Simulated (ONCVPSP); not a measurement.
## Building the ONCV potential for hydrogen (H) (PBEsol, scalar-relativistic).

The input file (ONCVPSP 4.0.1):

```
# ATOM AND REFERENCE CONFIGURATION
# atsym  z   nc   nv     iexc    psfile
  H 1.00    0    1  -116133      upf
#
#   n    l    f
    1    0    1.00
#
# PSEUDOPOTENTIAL AND OPTIMIZATION
# lmax
    1
#
#   l,   rc,      ep,       ncon, nbas, qcut
    0    1.40    0.00    3    7    5.30
    1    1.50    0.27    3    5    4.90
#
# LOCAL POTENTIAL
# lloc, lpopt,  rc(5),   dvloc0
    4    3    1.05    0.00
#
# VANDERBILT-KLEINMAN-BYLANDER PROJECTORs
# l, nproj, debl
    0    2    3.50
    1    3    0.70
#
# MODEL CORE CHARGE
# icmod, fcfact, rcfact
    0    0.00    0.00
#
# LOG DERIVATIVE ANALYSIS
# epsh1, epsh2, depsh
   -2.00    5.00    0.02
#
# OUTPUT GRID
# rlmax, drl
    6.00    0.01
#
# TEST CONFIGURATIONS
# ncnf
    1
# nvcnf
#   n    l    f
    1
    1    0    0.50
#
```

Command:

```bash
oncvpsp.x < H.dat > H.out
```

Resulting log (shortened: citation, most of the input echo, consistency checks and plot data are left out):

```
ONCVPSP  (Optimized Norm-Conservinng Vanderbilt PSeudopotential)
scalar-relativistic version 4.0.1

#   n    l    f        energy (Ha)
    1    0    1.00    -2.3269623E-01

Reference configufation results
  iterations    20
  all-electron total energy (Ha)   -4.49898245D-01

Begin loop to  construct optimized pseudo wave functions
and semi-local pseudopoentials for all angular momenta

   Wellstate for l =  0  n =  3
     eigenvalue =   3.2673
     asymptotic potential =   3.7673
     half-point radius =  2.6090

Calculating optimized projector #   1

 for l=   0

    Fraction of norm inside rc  0.478882
    Optimizing pswf for qcut=   5.29 a_B^-1,  ecut=  13.99 Ha
    Residual kinetic energy error=  9.05D-05 Ha

    Energy error per electron        Cutoff
         Ha          eV             Ha
         0.01000     0.27211        5.79
         0.00100     0.02721        9.98
         0.00010     0.00272       14.07
         0.00001     0.00027       64.67

Calculating optimized projector #   2

 for l=   0

    Fraction of norm inside rc  0.155440
    Optimizing pswf for qcut=   5.29 a_B^-1,  ecut=  13.99 Ha
    Residual kinetic energy error=  2.12D-03 Ha

    Energy error per electron        Cutoff
         Ha          eV             Ha
         0.01000     0.27211        9.59
         0.00100     0.02721       17.12
         0.00010     0.00272       78.88
         0.00001     0.00027      115.47

   Wellstate for l =  1  n =  2
     eigenvalue =   0.2700
     asymptotic potential =   0.7700
     half-point radius =  4.4198

   Wellstate for l =  1  n =  3
     eigenvalue =   0.9700
     asymptotic potential =   1.4700
     half-point radius =  4.4583

   Wellstate for l =  1  n =  4
     eigenvalue =   1.6700
     asymptotic potential =   2.1700
     half-point radius =  4.8358

Calculating optimized projector #   1

 for l=   1

    Fraction of norm inside rc  0.080090
    Optimizing pswf for qcut=   4.89 a_B^-1,  ecut=  11.98 Ha
    Residual kinetic energy error=  7.51D-06 Ha

    Energy error per electron        Cutoff
         Ha          eV             Ha
         0.01000     0.27211        1.46
         0.00100     0.02721        3.55
         0.00010     0.00272        7.38
         0.00001     0.00027       11.47

Calculating optimized projector #   2

 for l=   1

    Fraction of norm inside rc  0.144716
    Optimizing pswf for qcut=   4.89 a_B^-1,  ecut=  11.98 Ha
    Residual kinetic energy error=  3.17D-05 Ha

    Energy error per electron        Cutoff
         Ha          eV             Ha
         0.01000     0.27211        2.79
         0.00100     0.02721        5.93
         0.00010     0.00272       10.02
         0.00001     0.00027       14.00

Calculating optimized projector #   3

 for l=   1

    Fraction of norm inside rc  0.131157
    Optimizing pswf for qcut=   4.89 a_B^-1,  ecut=  11.98 Ha
    Residual kinetic energy error=  7.84D-05 Ha

    Energy error per electron        Cutoff
         Ha          eV             Ha
         0.01000     0.27211        3.82
         0.00100     0.02721        7.24
         0.00010     0.00272       11.50
         0.00001     0.00027       15.45

Construct Vanderbilt / Kleinmman-Bylander projectors

B matrix Hermiticity error, ll=   0
   1   2   -4.3460E-05

  Orthonormal projector coefficients -1.4902E+00 -5.5346E-01

B matrix Hermiticity error, ll=   1
   1   2    4.2010E-06
   1   3   -1.0492E-05
   2   3    9.0084E-06

  Orthonormal projector coefficients  3.7581E+01 -6.6942E-01 -1.3586E-01

Pseudoatom total energy   -0.448674

Diagnostic tests using Vanderbilt-Kleinman-Bylander pseudopotentials
  1 or more projectors used as specified by nproj input data

   l    rcore       rmatch      e in        delta e   norm test  slope test

   0   1.4018870   1.4444513  -0.2326962  -0.0000206   0.9999851   0.9998101
   0   1.4018870   1.4444513   3.2673038  -0.0001138   1.0000634   1.0000634

   1   1.5062212   1.5519534   0.2700000  -0.0000067   1.0000197   1.0000197
   1   1.5062212   1.5519534   0.9700000  -0.0000037   1.0000363   1.0000363
   1   1.5062212   1.5519534   1.6700000  -0.0000027   1.0000619   1.0000619

 Testing for bound ghosts
   n   l    E NL Schr. Eq   E Basis Diag.   E Cutoff

   1   0       -0.232717       -0.213383     95.15

 Testing for highly-localized positive-energy ghosts
       l    <radius>/rc     E Basis Diag.   E Cutoff

       1        0.341676       83.296138     66.80  WARNING - GHOST(+)

Test configuration 0

   n   l     f        eae           eps        diff
   1   0  1.0000   -0.23269623   -0.23271680   -2.06D-05

    Total energies and differences
      AE_ref= -4.49898245D-01  AE_tst= -4.49898245D-01  dif=  0.00D+00
      PS_ref= -4.48673885D-01  PS_tst= -4.48673885D-01  dif=  5.55D-16
      PSP excitation error= -5.55D-16

Test configuration 1

   n   l     f        eae           eps        diff
   1   0  0.5000   -0.45654404   -0.45553579    1.01D-03

    Total energies and differences
      AE_ref= -4.49898245D-01  AE_tst= -2.78739186D-01  dif=  1.71D-01
      PS_ref= -4.48673885D-01  PS_tst= -2.77706226D-01  dif=  1.71D-01
      PSP excitation error=  1.91D-04
```

The run took about 1 s on one core of a shared server CPU.
